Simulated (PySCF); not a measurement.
Molecule: SMILES CC1=CCC=CC1, C$_{7}$H$_{10}$.

Cartesian coordinates in Å; atom numbers follow the order of the lines, from 1:
```xyz
17

C     2.1687   -0.7654   -0.2510
C     0.7462   -0.3177   -0.1001
C    -0.2791   -1.1403   -0.2559
C    -1.7149   -0.7438   -0.1143
C    -1.8813    0.7027    0.2246
C    -0.8681    1.5346    0.3819
C     0.5666    1.1346    0.2426
H     2.6649   -0.1986   -1.0390
H     2.7198   -0.5965    0.6741
H     2.2197   -1.8227   -0.4977
H    -0.1070   -2.1806   -0.5024
H    -2.1898   -1.3586    0.6612
H    -2.2500   -0.9656   -1.0466
H    -2.9012    1.0458    0.3382
H    -1.0408    2.5748    0.6262
H     1.0969    1.3562    1.1778
H     1.0426    1.7531   -0.5293
```

Frames of a GFN2-xTB Langevin trajectory at 600 K; GIAO PBE0/pcSseg-1 shieldings in PySCF, gas phase, non-relativistic; equivalent atoms averaged within each frame.

Chemical shifts δ = σref − σ; 13C (186.93 ppm), 1H (31.72 ppm) against TMS, all at this level. The references are static minima.

Problem. How do the shifts (ppm) fluctuate along the trajectory?

Solution. 
```
         time (fs)     C2     C3     C5     C6    C4    C1    C7   H14   H11   H15
optimised geometry  137.7  125.9  131.2  131.2  31.8  27.1  34.5  5.99  5.75  5.99
               250  159.5  145.5  138.9  129.5  37.7  30.7  29.6  7.04  7.01  6.74
               425  147.5  127.9  131.5  125.0  32.4  32.3  34.4  6.75  6.86  5.61
               625  144.4  123.8  153.3  131.5  46.0  30.3  40.9  7.67  5.72  5.48
               800  147.8  132.3  135.1  126.9  35.5  24.7  37.5  6.10  5.79  6.35
              1000  138.1  131.8  138.6  136.4  38.6  34.0  42.1  6.83  6.91  7.02
    mean of frames  147.5  132.2  139.5  129.9  38.0  30.4  36.9  6.88  6.46  6.24
standard deviation    7.8    8.2    8.3    4.4   5.1   3.5   5.1  0.57  0.64  0.68
```

5 frames give an uncertainty of the mean of about the standard deviation over 2.2 at best, since frames this close in time may not be independent; classical motion lacks zero-point vibration, and the reference would need the same averaging.

Time and hardware: 6 timed runs behind this (PBE0/pcSseg-1 NMR shielding; inputs of 17 atoms) took 16 to 24 s of wall time each (median 18 s), on one thread of Arm Neoverse V1 (where recorded). Some hosts were shared with other jobs, which can slow a run.
